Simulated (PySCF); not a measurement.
CH₂Cl, charge +1, singlet, at a GFN2-xTB geometry (a state made from the parent by changing its charge). Base run: CAMB3LYP/pcseg-1 run with PySCF.

Here is a job for PySCF.
```python
from pyscf import gto, scf, dft

mol = gto.M(
    atom='''
C    -1.02179729    0.00441857   -0.05802083
Cl    0.54796997   -0.00236959    0.03111544
H    -1.58802518    0.94412265   -0.09525762
H    -1.59668052   -0.93035099   -0.08557986
''',
    basis='pcseg-1',
    charge=1,
    verbose=4,
)

mf = dft.RKS(mol)
mf.xc = 'camb3lyp'
mf.kernel()
```

The base run was repeated with changes; each row names its change, and settings that it needs were set with it.

```tsv
change	ΔE vs base (mEh)	grid points	electrons on the grid
base	0.000	52616	24.00000
grids.atom_grid = (99, 590)	0.000	127624	24.00000
grids.level = 0	12.309	3952	23.99993
grids.level = 1	0.003	16440	23.99999
grids.level = 5	0.000	133112	24.00000
grids.level = 7	0.000	272184	24.00000
grids.prune = off	0.000	87576	24.00000
grids.radi_method = gauss_chebyshev	0.000	51464	24.00000
grids.atom_grid = (50, 194)	0.001	26176	24.00001
grids.level = 2	0.000	33704	24.00000
grids.atom_grid = (150, 974)	0.000	318360	24.00000
```
